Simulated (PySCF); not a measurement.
Computed with PySCF with PBE-D3(BJ)/def2-TZVP // B3LYP-D3(BJ)/def2-SVP. All species are isolated molecules in the gas phase. One relaxed conformer stands for a flexible species; it need not be the lowest. Delta-SCF ions had no search for a lower state. Excitations are Tamm–Dancoff values on a coarser integration grid. The basis has no diffuse functions, so Rydberg states are missing or too high.

Reference species (SMILES): `C(=C)/C=C(/c1ccccc1)[SiH3]` (C–C–C–C torsion -178°, Si–C–C–C torsion -142°) (neutral, multiplicity 1).

```
Quantity                                       Value
-------------------------------------------  -------
brightest of the four lowest singlets (TDA)  4.11 eV
vertical ionisation energy (Delta-SCF)       7.72 eV
HOMO–LUMO gap                                3.06 eV
```

Changed species: `c1cc([SiH3])ccc1/C=C\C=C` (C–C–C–C torsion 175°, C–C–C–C torsion 148°).

Problem. Predict the effect on the brightest of the four lowest singlets (TDA), vertical ionisation energy (Delta-SCF) and HOMO–LUMO gap.

Solution. the brightest of the four lowest singlets (TDA) rises by 0.03 eV, to 4.14 eV; the vertical ionisation energy (Delta-SCF) hardly moves; the HOMO–LUMO gap is nearly the same.
